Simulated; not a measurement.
Species: Np+. Configuration: [Rn] 5f4 6d1 7s1. Method: non-relativistic Kohn-Sham, TPSS, spin-polarised, spherical densities, point nucleus; open shells are filled with parallel spins first (spin-orbit coupling, left out, can overturn this in heavy ions); meta-GGA in the generalised Kohn-Sham scheme; relativity is left out, which matters for an element this heavy; computed with a radial shooting solver on a logarithmic mesh with Libxc functionals.

Radial electron density D(r) = 4 pi r^2 rho(r):

r (bohr)  D(r) (e/bohr)  spin D(r)
0.00102           6.279   0.000109
0.001197          8.367   0.000146
0.001404          11.09   0.000193
0.001648          14.59   0.000253
0.001949          19.31   0.000333
0.002288          24.97   0.000429
0.002684          31.94   0.000545
0.00315           40.35   0.000682
0.003697          50.22   0.000838
0.004338          61.43    0.00100
0.005091          73.65    0.00117
0.005974          86.27    0.00131
0.007011          98.39    0.00140
0.008228          108.9    0.00139
0.009655          116.5    0.00126
0.01133           120.4   0.000951
0.0133            120.3   0.000479
0.0156            117.2  -0.000105
0.01831           113.4  -0.000667
0.02149           112.2  -0.000984
0.02542           117.3  -0.000755
0.02983           129.8   0.000241
0.035             147.4    0.00207
0.04108           164.2    0.00464
0.04821           173.1    0.00799
0.05657           170.1     0.0132
0.06639           158.7     0.0237
0.0779            149.0     0.0471
0.09142           150.5     0.0953
0.1073            161.8      0.184
0.1259            168.9      0.325
0.1477            158.0      0.523
0.1734            132.4      0.750
0.2035            112.6      0.939
0.2388            113.3      0.982
0.2802            124.3      0.791
0.3315            120.2      0.379
0.389             92.88     0.0317
0.4565            60.46     0.0640
0.5357            42.56      0.683
0.6286            39.67       1.77
0.7377            38.65       2.93
0.8657            31.58       3.69
1.016             21.73       3.81
1.192             14.61       3.43
1.399             11.17       2.75
1.642             9.092       1.98
1.927             6.746       1.32
2.261             4.275      0.899
2.653             2.342      0.707
3.113             1.234      0.619
3.654            0.7173      0.537
4.322            0.4388      0.402
5.072            0.2489      0.243
5.952            0.1152      0.115
6.985           0.04215     0.0421
8.197           0.01142     0.0114
9.619          0.002120    0.00212
11.29         0.0002549   0.000255

D(r) has 5 maxima, at r = 0.0122, 0.0502, 0.125, 0.299, 0.665 bohr, and minima at 0.0206, 0.0831, 0.219, 0.614 bohr, inside which lie 1.90, 11.45, 30.92, 62.86 electrons.

Run time: the run behind this took 0.36 s of wall time on one thread (processor not recorded).
